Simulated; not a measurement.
Gas-phase electronic energies from the program, PBE0-D4/def2-TZVP geometries. CCSD(T)/CBS adds triple-zeta CCSD(T) − MP2 to the extrapolated MP2 energy (def2 sets, frozen cores). This one scheme is used for every species. DFT in def2-TZVPP. HSE06 is defined as in plane-wave codes. Each species was taken in one conformer, which may not be the lowest.

Consider the formal exchange of groups at the Si–N bond: `CN[SiH](N)F` + CH₄ → `CN[SiH](C)F` + NH₃.

```csv
level,ΔE (kJ/mol)
B97M-V,72.8
r2SCANh-D4,72.7
HSE06-D4,67.6
revPBE,64.3
BLYP,71.9
CAM-B3LYP,76.3
CCSD(T)/def2-SVP,69.9
MP2/CBS(def2),72.5
```

(1) What does CCSD(T)/CBS give? (An estimate is asked.)

Largest T1 diagnostic among the species: 0.010.

## Answers

(1) Computed: +70.7 kJ/mol. The listed levels differ from it by 2.1, 2.0, -3.1, -6.4, 1.2, 5.6, -0.8, 1.8 kJ/mol.

In def2-TZVPP, CCSD(T) changes the Hartree–Fock value by −11.1 kJ/mol (the triples alone add −1.3 kJ/mol) and MP2 changes it by −9.4 kJ/mol. Leaving LDA and LC-ωPBE aside and taking each functional with its dispersion term where it has one, the values, not all of them listed here, spread over 12.6 kJ/mol, from revPBE-D4 to BHLYP-D4. LDA lies +4.1 kJ/mol from PBE without D4. From BLYP to BHLYP (50 % exact exchange), in def2-TZVPP and without D4, ΔE moves by +6.2 kJ/mol.

CCSD(T)/CBS has its own doubt, a few kJ/mol and more with outer-core shells, so smaller differences from it don't rank the levels.

Wall-clock times of runs on species here (4 to 13 atoms): revPBE-D4/def2-TZVPP single point (4 runs), 0.25 to 2.6 s each; PBE-D4/def2-TZVPP single point (4 runs), 0.3 to 3.2 s each; B97M-V/def2-TZVPP single point (4 runs), 1 to 11 s each; PBE0-D4/def2-TZVP vibrational analysis (4 runs), 1.7 s to 3.5 min each. They ran on 2 to 4 threads of various AMD EPYC, Arm Neoverse and Intel Xeon processors (where recorded). Some hosts were shared, and the program was a development build.
